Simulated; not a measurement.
Several starts with the same atoms were relaxed. C2H5NSi, drawn as C[SiH2]C#N. Multiplicity 1 throughout.

Atoms are numbered as in this geometry, which each start damages in one way:

```xyz
9

C     -1.2065     0.3209    -0.0448
Si     0.3945    -0.6388    -0.0400
C      1.7873     0.5079     0.1670
N      2.6745     1.2388     0.2989
H     -1.3152     0.8641     0.9164
H     -2.0565    -0.3805    -0.1713
H     -1.1995     1.0482    -0.8824
H      0.5374    -1.3582    -1.3143
H      0.3839    -1.6024     1.0705
```
Charge 0, spin multiplicity 1.

Level of theory: PBE0/def2-TZVP, restricted as run.

|  | start | first stationary point | final structure | point group | ΔE (kcal/mol) |
|---|---|---|---|---|---|
| A | all coordinates scaled by 0.85 | minimum | same bonds | Cs | 0.0 |
| B | positions of C1 and Si2 exchanged | minimum | N#CC[SiH3] | Cs | 12.0 |
| C | bond C1-H6 stretched by 0.9 A | minimum | same bonds | Cs | 0.0 |
| D | positions of C3 and N4 exchanged | minimum | lost Si–C; formed Si–N (bonds: 3 C–H, 1 C–N, 1 C–Si, 2 H–Si, 1 N–Si) | Cs | 3.9 |
| E | all coordinates scaled by 1.20 | minimum | same bonds | Cs | 0.0 |

ΔE is the electronic energy of the final structure above the lowest one found. Bonds are judged by distance (1.2 times the sum of covalent radii, 1.32 for bridging hydrogen, 1.5 where pieces are held stiffly; atoms across a flat four-ring of two O, N, S or halogen bridges, and doubly bridged s-block atoms, are not joined). These are local relaxations, not a global search.
